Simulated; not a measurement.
Consider the redistribution: `C[AsH]N[SiH3]` + `C#CC[SiH3]` → `C[AsH]C[SiH3]` + `C#CN[SiH3]`.

Program: an electronic-structure code. Geometries: PBE0-D4/def2-TZVP. ΔE: electronic, gas phase. CBS: MP2 limit from def2 TZ/QZ plus the TZ coupled-cluster correction, frozen cores. Functionals use def2-TZVPP. B3LYP here is the variant with VWN-RPA as its local correlation; programs differ in this. For As outer-core shells are correlated without core-valence functions, which leaves a few kJ/mol of doubt a bond. Scalar relativity is left out up to krypton. Each species was taken in one conformer, which may not be the lowest.

CCSD(T)/CBS gives +37.1 kJ/mol.

Question: Another level gave +30.5 kJ/mol. Which?
A. LDA (SPW92)/def2-TZVPP
B. SCS-MP2/def2-TZVPP
C. BHLYP-D4/def2-TZVPP
D. B3LYP/def2-TZVPP

Answer: D. B3LYP 30.5, LDA (SPW92) 23.0, SCS-MP2/def2-TZVPP 38.7, BHLYP-D4 34.6 kJ/mol.

Question: What do rigid-rotor, harmonic-oscillator terms from PBE0-D4/def2-TZVP frequencies (298.15 K, 1 bar) make of the CCSD(T)/CBS value? (Estimate.)

Answer: the program gave: ΔZPE = -1.9 kJ/mol, ΔH = +36.3 kJ/mol, ΔS = 13 J/(mol·K), ΔG = +32.6 kJ/mol. Modes under 50 cm⁻¹ make the entropy rough.

Largest T1 diagnostic among the species: 0.012.

At CCSD(T), def2-SVP lies −7.1 kJ/mol from the extrapolated value and def2-TZVPP −0.7 kJ/mol. Leaving LDA and LC-ωPBE aside and taking each functional with its dispersion term where it has one, the values, not all of them listed here, spread over 9.7 kJ/mol, from PBE-D4 to B97M-V.

CCSD(T)/CBS has its own doubt, a few kJ/mol and more with outer-core shells, so smaller differences from it don't rank the levels.

Wall-clock times of runs on species here (9 to 13 atoms): PBE-D4/def2-TZVPP single point (4 runs), 2.1 to 4.3 s each; BHLYP-D4/def2-TZVPP single point (4 runs), 2.3 to 4.7 s each; B97M-V/def2-TZVPP single point (4 runs), 6.5 to 12 s each; PBE0-D4/def2-TZVP vibrational analysis (4 runs), 92 s to 3.7 min each. They ran on 2 to 4 threads of various AMD EPYC and Intel Xeon processors. The hosts were shared, so the times are rough. The program was a development build.
